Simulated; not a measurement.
Values are calculated unless marked as measured or tabulated.
Species: the lawrencium ion Lr+. Configuration: [Rn] 5f14 7s2.

Level of theory: Dirac Kohn-Sham, PBEsol, spin-unpolarised, spherical densities, point nucleus; speed of light set to 411.108 atomic units (3 times the physical value, a model run) (a radial shooting solver on a logarithmic mesh with Libxc functionals).

Energy parts (hartree):
| part | energy |
|---|---|
| total | -33899.8025 |
| kinetic | 34599.7792 |
| electron-nucleus | -81077.4167 |
| Hartree | 13101.6781 |
| exchange-correlation | -523.8430 |

Orbitals (lengths in bohr, moments of r in powers of bohr):
| orbital | occ. | eigenvalue (hartree) | <1/r> | <r^2> |
|---|---|---|---|---|
| 1s1/2 | 2 | -4744.710 | 105.8 | 0.0002770 |
| 2s1/2 | 2 | -849.3382 | 25.39 | 0.004194 |
| 2p1/2 | 2 | -824.7049 | 25.44 | 0.003049 |
| 2p3/2 | 4 | -806.0382 | 24.62 | 0.003174 |
| 3s1/2 | 2 | -222.1203 | 10.01 | 0.02504 |
| 3p1/2 | 2 | -209.8477 | 9.982 | 0.02267 |
| 3p3/2 | 4 | -205.5139 | 9.764 | 0.02328 |
| 3d3/2 | 4 | -182.9500 | 9.725 | 0.01740 |
| 3d5/2 | 6 | -181.7599 | 9.660 | 0.01757 |
| 4s1/2 | 2 | -59.45567 | 4.611 | 0.1086 |
| 4p1/2 | 2 | -53.57293 | 4.539 | 0.1077 |
| 4p3/2 | 4 | -52.39049 | 4.461 | 0.1102 |
| 4d3/2 | 4 | -41.53501 | 4.324 | 0.1063 |
| 4d5/2 | 6 | -41.23373 | 4.302 | 0.1071 |
| 4f5/2 | 6 | -26.10455 | 4.101 | 0.09443 |
| 4f7/2 | 8 | -26.00995 | 4.091 | 0.09480 |
| 5s1/2 | 2 | -13.35774 | 2.207 | 0.4337 |
| 5p1/2 | 2 | -10.91149 | 2.118 | 0.4638 |
| 5p3/2 | 4 | -10.60193 | 2.085 | 0.4751 |
| 5d3/2 | 4 | -6.30980 | 1.887 | 0.5632 |
| 5d5/2 | 6 | -6.24237 | 1.877 | 0.5680 |
| 6s1/2 | 2 | -2.02986 | 0.9154 | 2.223 |
| 6p1/2 | 2 | -1.34696 | 0.8105 | 2.812 |
| 6p3/2 | 4 | -1.30214 | 0.7960 | 2.905 |
| 5f5/2 | 6 | -1.12031 | 1.422 | 1.026 |
| 5f7/2 | 8 | -1.10786 | 1.417 | 1.033 |
| 6d3/2 | 0 | -0.38894 | 0.5257 | 6.881 |
| 6d5/2 | 0 | -0.38463 | 0.5217 | 6.981 |
| 7s1/2 | 2 | -0.35994 | 0.3329 | 15.34 |
| 7p1/2 | 0 | -0.23924 | 0.2760 | 22.21 |
| 7p3/2 | 0 | -0.23475 | 0.2725 | 22.78 |

The highest occupied level is 7s1/2 at -9.794 eV. The configuration is held as typed, so some empty levels lie below it. The density falls to 0.001 e/bohr^3 at r = 4.96 bohr.

The calculation behind this took 0.31 s (wall time) on one thread (processor not recorded).
